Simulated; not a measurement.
Cl I, 17 electrons, occupied as [Ne] 3s1 3p6 (not the ground configuration).

Method: non-relativistic Kohn-Sham, BLYP, spin-polarised, spherical densities, point nucleus; open shells are filled with parallel spins first; computed with a radial shooting solver on a logarithmic mesh with Libxc functionals.

Energy parts (hartree):
part                       energy
total                  -459.72881
kinetic                 459.20574
electron-nucleus      -1093.16689
Hartree                 202.35526
exchange-correlation    -28.12291

Orbitals (lengths in bohr, moments of r in powers of bohr):
\begin{tabular}{lrrrrr}
orbital & occ. & eigenvalue (hartree) & <r^4> & <r> & <1/r> \\ \hline
1s up & 1 & -100.8203 & 0.0003245 & 0.09141 & 16.55 \\
1s down & 1 & -100.8105 & 0.0003245 & 0.09141 & 16.55 \\
2s up & 1 & -9.27169 & 0.1014 & 0.4467 & 3.283 \\
2s down & 1 & -9.26164 & 0.1011 & 0.4466 & 3.283 \\
2p up & 3 & -7.09580 & 0.09171 & 0.4077 & 3.199 \\
2p down & 3 & -7.08524 & 0.09131 & 0.4076 & 3.199 \\
3s up & 1 & -0.79385 & 12.32 & 1.521 & 0.9114 \\
3s down & 0 & -0.74928 & 13.17 & 1.539 & 0.9019 \\
3p up & 3 & -0.34814 & 29.65 & 1.799 & 0.7645 \\
3p down & 3 & -0.31227 & 34.44 & 1.851 & 0.7456 \\
\end{tabular}

The highest occupied level is 3p down at -8.497 eV. The configuration is held as typed, so some empty levels lie below it. Summed over all electrons, <r^2> = 28.57 bohr^2, which gives a Langevin (diamagnetic) susceptibility term of -22.6 x 10^-6 cm^3/mol. The spin density at the nucleus is 12.64 e/bohr^3 (1s 0.13, 2s 0.06, 3s 12.46), a Fermi contact field of 663 T.

Cost: the run behind this took 0.08 s of wall time on one thread (processor not recorded).
